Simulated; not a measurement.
Ideal-gas functions of BF₂H₃OSi (`FB(F)O[SiH3]`) at 600 K and 1 bar, from a frequency run at PBE0-D4/def2-TZVP.

Molar mass 95.92 g/mol, point group Cs (symmetry number 1), electronic degeneracy 1, moments of inertia 54.389, 223.272, 271.702 u Å². Harmonic wavenumbers (cm⁻¹, unscaled): 35, 101, 103, 405, 492, 680, 701, 733, 751, 952, 955, 969, 1034, 1419, 1498, 2245, 2250, 2269.

Use S(trans) = R[1.5 ln M + 2.5 ln T − 1.1517]; rotational temperatures θ = 24.2544 K / I; S(rot) = R[ln(√π/σ · √(T³/θAθBθC)) + 1.5]; for each mode x = 1.438777 ν̃/T, S = R[x/(eˣ − 1) − ln(1 − e⁻ˣ)] and H = RT x/(eˣ − 1); 1 cm⁻¹ = 0.0119627 kJ/mol; R = 8.31446 J/(mol·K).

Q: By hand: the entropy, in J/(mol·K).

A: Translation 180.3. Rotation: θ = 0.4459, 0.1086, 0.0893 K, giving 119.6. Vibration, mode by mode: 28.92, 20.12, 19.96, 8.88, 7.41, 5.11, 4.91, 4.62, 4.46, 3.05, 3.03, 2.95, 2.61, 1.26, 1.08, 0.24, 0.24, 0.23, in all 119.1. Electronic 0.0. Sum 419.0 J/(mol·K).

Q: By hand: H − E and G − E in kJ/mol, counted from the electronic energy.

A: Zero-point energy ½ × 17592 × 0.0119627 = 105.2; thermal vibration 33.1; translation, rotation and pV give 4 RT = 20.0. H − E = 158.3 kJ/mol, and G − E = 158.3 − 600 × 419.0/1000 = -93.1 kJ/mol.

Vibration gives 28 % of the entropy, 69.0 J/(mol·K) of it from the modes under 150 cm⁻¹: soft modes count most, and the harmonic formula is weakest for them. The sum counts one conformer and one mirror image; others add a mixing term.

Wall times of runs on this molecule (8 atoms): PBE0-D4/def2-TZVP vibrational analysis, 67 s; PBE0-D4/def2-TZVP relaxation, 98 s. They ran on 2 threads (processor not recorded). The program was a development build.
